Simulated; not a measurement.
Program: an electronic-structure code.

The input (input.yaml):

```yaml
crystal:
  lattice:
    - [7.53, 0.0, 0.0]
    - [-3.765, 6.521171, 0.0]
    - [0.0, 0.0, 12.0]
  atoms:
    - { symbol: B, position: [0.00315072, 0.00471544, 0.06477825] }
    - { symbol: "N", position: [0.22537689, 0.11573195, 0.06448593] }
    - { symbol: B, position: [0.00314747, 0.33785359, 0.0647086] }
    - { symbol: "N", position: [0.22537672, 0.44902011, 0.06449699] }
    - { symbol: B, position: [0.00252064, 0.67088007, 0.06516267] }
    - { symbol: "N", position: [0.22536435, 0.78238607, 0.06749062] }
    - { symbol: B, position: [0.33693064, 0.00535474, 0.06501629] }
    - { symbol: "N", position: [0.55873175, 0.11574617, 0.06402653] }
    - { symbol: B, position: [0.3365645, 0.33799081, 0.06450999] }
    - { symbol: "N", position: [0.5587053, 0.44904215, 0.06444616] }
    - { symbol: B, position: [0.3368331, 0.670901, 0.06522625] }
    - { symbol: "N", position: [0.55869768, 0.78235071, 0.06449433] }
    - { symbol: B, position: [0.66981169, 0.00462022, 0.06463457] }
    - { symbol: "N", position: [0.89202727, 0.11569751, 0.06467446] }
    - { symbol: B, position: [0.66970554, 0.33788798, 0.06438216] }
    - { symbol: "N", position: [0.89201274, 0.44902439, 0.06457724] }
    - { symbol: B, position: [0.66965891, 0.67114535, 0.06467145] }
    - { symbol: "N", position: [0.89202833, 0.78235465, 0.0650163] }
    - { symbol: O, position: [0.26994359, 0.82075157, 0.33425775] }
    - { symbol: H, position: [0.15064773, 0.81421636, 0.36914378] }
    - { symbol: H, position: [0.23377954, 0.79659587, 0.25563246] }
basis:
  ecutwfc: 420.0
kpoints:
  mp_grid: { grid: [2, 2, 1] }
hamiltonian:
  xc: pbe
  dispersion: d3bj
scf:
  occupations: { method: gaussian, width: 0.05 }
  lower_state_search: "off"
  max_iter: 59
neb:
  images: 5
  f_tol: 0.03
  initial_path: idpp
  max_iterations: 8
  final_atoms:
    - { symbol: B, position: [0.00315072, 0.00471544, 0.06477825] }
    - { symbol: "N", position: [0.22537689, 0.11573195, 0.06448593] }
    - { symbol: B, position: [0.00314747, 0.33785359, 0.0647086] }
    - { symbol: "N", position: [0.22537672, 0.44902011, 0.06449699] }
    - { symbol: B, position: [0.00252064, 0.67088007, 0.06516267] }
    - { symbol: "N", position: [0.22536435, 0.78238607, 0.06749062] }
    - { symbol: B, position: [0.33693064, 0.00535474, 0.06501629] }
    - { symbol: "N", position: [0.55873175, 0.11574617, 0.06402653] }
    - { symbol: B, position: [0.3365645, 0.33799081, 0.06450999] }
    - { symbol: "N", position: [0.5587053, 0.44904215, 0.06444616] }
    - { symbol: B, position: [0.3368331, 0.670901, 0.06522625] }
    - { symbol: "N", position: [0.55869768, 0.78235071, 0.06449433] }
    - { symbol: B, position: [0.66981169, 0.00462022, 0.06463457] }
    - { symbol: "N", position: [0.89202727, 0.11569751, 0.06467446] }
    - { symbol: B, position: [0.66970554, 0.33788798, 0.06438216] }
    - { symbol: "N", position: [0.89201274, 0.44902439, 0.06457724] }
    - { symbol: B, position: [0.66965891, 0.67114535, 0.06467145] }
    - { symbol: "N", position: [0.89202833, 0.78235465, 0.0650163] }
    - { symbol: O, position: [0.26994359, 0.82075157, 0.33425775] }
    - { symbol: H, position: [0.15064773, 0.81421636, 0.36914378] }
    - { symbol: H, position: [0.23377954, 0.79659587, 0.25563246] }
  order_check: true
```

Command:

```bash
$ dft run input.yaml --threads 1 --pin off --max-ram 3072MiB --backend cpu --events-out ev --progress --plain --runs-dir out
```

Task: Does this input run?

Result: The input was rejected before any iteration.

```
Error: invalid value for `neb.final_atoms`: is identical to crystal.atoms — the two endpoints must differ for a path to exist
```

Run time: the PBE-D3(BJ) path search behind this (21 atoms in its input) lasted 0.02 s of wall time on one thread of Arm Neoverse V2. The host was shared with other jobs. The program was a development build.
